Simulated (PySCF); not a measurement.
Highest harmonic wavenumber (cm⁻¹) of eight silicon and germanium compounds: PBE-D3(BJ) beside PBE0-D3(BJ), computed with PySCF for isolated molecules in the bases named; differences from unrounded values. The eight are the first of their class met in an unordered collection, after screening for sound electronic states; none was chosen by its value. Each level has its own optimised geometry.

```
molecule                                                 basis  PBE0-D3(BJ)  PBE-D3(BJ)  difference
----------------------------------------------------  --------  -----------  ----------  ----------
ethenyl(ethynyl)silane (C4H6Si), SMILES C#C[SiH2]C=C  def2-SVP         3474        3390         -84
C3H9FSi, SMILES CC[Si@H](C)F                          def2-SVP         3169        3081         -87
C4H7NSi, SMILES [SiH2]1C=CCN=C1                       def2-SVP         3187  (withheld)  (withheld)
Si(H)(F)(Br)(Me) (CH₄BrFSi), SMILES C[SiH](F)Br       def2-SVP         3179        3092         -87
CH6ClFSi3, SMILES F[Si@]1(Cl)C[SiH2][SiH2]1           def2-SVP         3164        3077         -87
SiCl2Br2, SMILES Cl[Si](Cl)(Br)Br                     def2-SVP          628  (withheld)  (withheld)
C2H9PSi, SMILES C[SiH](C)P                            def2-SVP         3168  (withheld)  (withheld)
CH8GeOSi, SMILES CO[SiH2][GeH3]                       def2-SVP         3141        3041         -99
```

Some entries are withheld; supply them. (The exact figures need the calculation; the answer reports its results.)


- SiCl2Br2, SMILES Cl[Si](Cl)(Br)Br, PBE-D3(BJ): 603
- SiCl2Br2, SMILES Cl[Si](Cl)(Br)Br, difference: -25
- C2H9PSi, SMILES C[SiH](C)P, PBE-D3(BJ): 3081
- C2H9PSi, SMILES C[SiH](C)P, difference: -87
- C4H7NSi, SMILES [SiH2]1C=CCN=C1, PBE-D3(BJ): 3092
- C4H7NSi, SMILES [SiH2]1C=CCN=C1, difference: -95

PBE-D3(BJ) lies below PBE0-D3(BJ) in 8 and above it in 0 of the eight; the mean signed difference is -81 and the largest -99 cm⁻¹.
